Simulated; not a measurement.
Reactions of `O[SiH](F)N[SiH3]`.

Calculated with an electronic-structure code (gas phase, PBE0-D4/def2-TZVP geometries, no zero-point term in ΔE). CCSD(T)/CBS adds triple-zeta CCSD(T) − MP2 to the extrapolated MP2 energy (def2 sets, frozen cores). This one scheme is used for every species. For Ge outer-core shells are correlated without core-valence functions, which leaves a few kJ/mol of doubt a bond. Scalar relativity is left out up to krypton. Each species was taken in one conformer, which may not be the lowest.

**Question.** Order these by ΔE at CCSD(T)/CBS, lowest first. (An estimate is asked.)
A. `O[SiH](F)N[SiH3]` + `O[SiH](O)O` → `O[SiH](O)O[SiH](O)F` + `N[SiH3]`
B. `O[SiH](F)N[SiH3]` + `CN[SiH2]Cl` → `CN([SiH2]Cl)[SiH](O)F` + `N[SiH3]`
C. `O[SiH](F)N[SiH3]` + `CC1CO1` → `O[Si@@H](F)[C@@H]1CO1` + `CN[SiH3]`
D. `O[SiH](F)N[SiH3]` + `[OH][GeH2][SiH](O)Cl` → `O[Si@H](Cl)[Si@@H](O)F` + `[OH][GeH2][NH][SiH3]`
E. `O[SiH](F)N[SiH3]` + `BSC=O` → `O=CSB[SiH3]` + `N[SiH](O)F`

**Answer.** A (-0.57 eV), B (+0.11 eV), E (+0.72 eV), D (+0.86 eV), C (+1.49 eV).

Largest T1 diagnostic: 0.018, for `BSC=O`.

Wall times of runs on species here: PBE0-D4/def2-TZVP vibrational analysis (9 runs), 15 s to 3.6 min each. They ran on 2 to 4 threads of various AMD EPYC and Arm Neoverse processors (where recorded). Some shared hosts; development build.
